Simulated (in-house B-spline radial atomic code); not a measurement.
Radial electron density of U⁺, [Rn] 5f3 7s2. Computed with a radial B-spline atomic code at the basis-set limit: scalar-relativistic (X2C) r2SCAN0, spin-polarised, spherical fractional occupations, exact exchange averaged over the configuration, Fermi nucleus of rms radius 5.8571 fm.

One-electron X2C: radii and densities carry no picture-change correction, so inner-shell <1/r> comes out high (for 1s by about 2 % at Z = 33, 5 % at 54, 10 % at 75, 30 % at 118) and <r> low.

Columns: r (bohr), 4πr²n(r) (electrons per bohr), bar.

```
0.000217    6.291 ##
0.000275    8.476 ##
0.000348     11.3 ###
0.000439    14.89 ####
0.000556    19.58 #####
0.000702    25.48 ######
0.000888    32.97 ########
 0.00112    42.13 ##########
 0.00142     53.5 #############
 0.00179     66.6 ################
 0.00227     81.9 ####################
 0.00287     98.2 ########################
 0.00363    114.5 ############################
 0.00459    128.8 ################################
  0.0058    138.9 ##################################
 0.00733    142.3 ###################################
 0.00927    138.1 ##################################
  0.0117    128.2 ################################
  0.0148    118.2 #############################
  0.0187    117.1 #############################
  0.0237    131.6 ################################
    0.03    157.9 #######################################
  0.0379    178.8 ############################################
  0.0479      176 ###########################################
  0.0605    153.2 ######################################
  0.0765    141.6 ###################################
  0.0968    160.1 #######################################
   0.122    173.3 ###########################################
   0.155    142.4 ###################################
   0.196    106.9 ##########################
   0.247    115.1 ############################
   0.313      123 ##############################
   0.395    87.15 #####################
     0.5    49.64 ############
   0.632    39.69 ##########
   0.799    32.86 ########
    1.01     20.9 #####
    1.28    13.17 ###
    1.62    8.977 ##
    2.04    5.085 #
    2.58    2.301 #
    3.26    1.166 
    4.13   0.6567 
    5.22   0.2668 
     6.6  0.05954 
    8.34 0.006328 
    10.5 0.0002927 
    13.3 4.625e-06
```

On this grid the curve has 4 maxima, near 0.00733, 0.0379, 0.122, 0.313 bohr.

The 7s down radial function P(r) = rR(r), positive near the nucleus:

| r (bohr) | P |
| --- | --- |
| 0.000217 | 0.01356 |
| 0.000348 | 0.01815 |
| 0.000556 | 0.02383 |
| 0.000888 | 0.03076 |
| 0.00142 | 0.03881 |
| 0.00227 | 0.04709 |
| 0.00363 | 0.05341 |
| 0.0058 | 0.05321 |
| 0.00927 | 0.03928 |
| 0.0148 | 0.004844 |
| 0.0237 | -0.04486 |
| 0.0379 | -0.07016 |
| 0.0605 | -0.0109 |
| 0.0968 | 0.09115 |
| 0.155 | 0.02018 |
| 0.247 | -0.135 |
| 0.395 | 0.06887 |
| 0.632 | 0.1473 |
| 1.01 | -0.2508 |
| 1.62 | -0.1063 |
| 2.58 | 0.4705 |
| 4.13 | 0.5474 |
| 6.6 | 0.1788 |
| 10.5 | 0.01322 |

Time and hardware: the run behind this took 2.1 s (wall time) on one thread (processor not recorded).
